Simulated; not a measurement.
Species: neutral iron. Configuration: [Ar] 3d6 4s2 (the NIST ground configuration).

Method: non-relativistic Kohn-Sham, r2SCAN, spin-polarised, spherical densities, point nucleus; open shells are filled with parallel spins first; meta-GGA in the generalised Kohn-Sham scheme; computed with a radial shooting solver on a logarithmic mesh with Libxc functionals.

Energy parts (eV):
part                      energy
total                 -34385.174
kinetic                34358.325
electron-nucleus      -81818.949
Hartree                14585.752
exchange-correlation   -1510.301

Orbitals (lengths in bohr, moments of r in powers of bohr; <r^-3> diverges for s and p1/2; r(max) is where P^2 peaks):
orbital  occ.  eigenvalue (eV)  <r^-3>   <1/r>      <r>   r(max)
1s up       1        -6956.567       -   25.51  0.05916  0.03896
1s down     1        -6956.584       -   25.51  0.05916  0.03897
2s up       1        -815.8630       -   5.476   0.2698   0.2250
2s down     1        -813.3398       -   5.488   0.2692   0.2249
2p up       3        -702.2901   462.9   5.413   0.2369   0.1812
2p down     3        -700.4000   464.8   5.423   0.2363   0.1810
3s up       1         -97.3437       -   1.724   0.8178   0.7070
3s down     1         -91.7863       -   1.712   0.8218   0.7086
3p up       3         -63.6838   57.27   1.597   0.8594   0.7160
3p down     3         -58.1436   56.02   1.582   0.8664   0.7185
3d up       5          -9.7743   5.072   1.235    1.093   0.7093
3d down     1          -4.7620   4.544   1.155    1.235   0.7229
4s up       1          -5.7467       -  0.4441    2.925    2.393
4s down     1          -4.9746       -  0.4007    3.193    2.576

The highest occupied level is 3d down at -4.762 eV. The density falls to 0.001 e/bohr^3 at r = 4.51 bohr. Virial ratio -V/T = 2.00078. Spin moment in Bohr magnetons: 4.

The run behind this took 0.15 s on one thread (processor not recorded).
